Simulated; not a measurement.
Question: The californium ion Cf3+, 95 electrons, occupied as [Rn] 5f7 7p2 (not the ground configuration). Calculated with a radial shooting solver on a logarithmic mesh with Libxc functionals: Dirac Kohn-Sham, BLYP, spin-unpolarised, spherical densities, point nucleus; open shells are shared between the two j in proportion to 2j + 1. Some entries of the table are withheld. Estimate them.

| orbital | occ. | eigenvalue (hartree) | <r> (bohr) |
|---|---|---|---|
| 1s1/2 | 2 | -4979.984 | 0.01237 |
| 2s1/2 | 2 | (1) | 0.05106 |
| 2p1/2 | 2 | -921.7802 | (2) |
| 2p3/2 | 4 | -727.9524 | (3) |
| 3s1/2 | 2 | (4) | 0.1334 |
| 3p1/2 | 2 | -232.2540 | 0.1249 |
| 3p3/2 | 4 | -186.8471 | 0.1448 |
| 3d3/2 | 4 | -164.2394 | 0.1244 |
| 3d5/2 | 6 | -155.3975 | 0.1301 |
| 4s1/2 | 2 | -66.49948 | 0.2884 |
| 4p1/2 | 2 | (5) | 0.2858 |
| 4p3/2 | 4 | (6) | 0.3240 |
| 4d3/2 | 4 | (7) | 0.3182 |
| 4d5/2 | 6 | (8) | 0.3293 |
| 4f5/2 | 6 | -20.98957 | 0.3131 |
| 4f7/2 | 8 | -20.38967 | 0.3184 |
| 5s1/2 | 2 | -16.52108 | 0.5886 |
| 5p1/2 | 2 | -13.77542 | 0.6076 |
| 5p3/2 | 4 | -10.65167 | 0.6872 |
| 5d3/2 | 4 | -6.66293 | 0.7522 |
| 5d5/2 | 6 | -6.19411 | 0.7789 |
| 6s1/2 | 2 | -3.62250 | 1.257 |
| 6p1/2 | 2 | -2.76200 | 1.375 |
| 6p3/2 | 4 | -2.18626 | 1.584 |
| 5f5/2 | 3 | -1.81705 | (9) |
| 5f7/2 | 4 | -1.74545 | (10) |
| 7p1/2 | 0.666667 | -0.85742 | 3.162 |
| 7p3/2 | 1.33333 | -0.74909 | 3.541 |

Answer: 
(1) 2s1/2 eigenvalue (hartree): -954.4726
(2) 2p1/2 <r> (bohr): 0.04098
(3) 2p3/2 <r> (bohr): 0.05209
(4) 3s1/2 eigenvalue (hartree): -247.0234
(5) 4p1/2 eigenvalue (hartree): -59.74194
(6) 4p3/2 eigenvalue (hartree): -47.52654
(7) 4d3/2 eigenvalue (hartree): -37.01907
(8) 4d5/2 eigenvalue (hartree): -34.83090
(9) 5f5/2 <r> (bohr): 1.042
(10) 5f7/2 <r> (bohr): 1.065

Run time: the calculation behind this took 0.25 s of wall time on one thread (processor not recorded).
